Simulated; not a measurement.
The numbers below are computed, except where a source is named.
Ionisation of the actinium ion Ac+, [Rn] 7s2, to Ac2+, [Rn] 7s1, under several functionals. Dirac Kohn-Sham, spin-unpolarised, spherical densities, point nucleus; a radial shooting solver on a logarithmic mesh with Libxc functionals.

functional         E(Ac+) (hartree)  Exc (hartree)  IE (eV)  -e(HOMO) (eV)  <r> HOMO (bohr)  IE error (eV)
exchange-only LDA       -25763.3615      -427.6213   11.212          8.514            3.984         -0.538
exchange-only PBE       -25780.4699      -444.8710   11.266          8.550            4.020         -0.484
revPBE                  -25786.3798      -450.8342   11.822          9.195            3.948         +0.072
OLYP                    -25794.3669      -459.0566   11.540          8.911            3.970         -0.210
Wu-Cohen GGA            -25784.3469      -448.7880   11.945          9.315            3.914         +0.195
exchange-only B88       -25782.3381      -446.7613   11.256          8.562            3.999         -0.494
RPBE                    -25786.5683      -451.0239   11.796          9.173            3.958         +0.046
AM05                    -25773.3081      -437.6537   11.892          9.229            3.929         +0.142

NIST Atomic Spectra Database: 11.75 eV (semi-empirical). Closest: RPBE. The Delta-SCF values span 0.73 eV, the total energies 31.01 hartree. The highest occupied level is 7s1/2. Spin polarisation and multiplet splitting are left out, so open shells lie too high by an amount that depends on their filling.

Beside tabulated values, note that spin-unpolarised runs miss the spin-polarisation part of the exchange energy of open shells.

Cost: 16 timed runs behind this needed 0.25 to 0.27 s of wall time each (median 0.26 s), on one thread (processor not recorded).
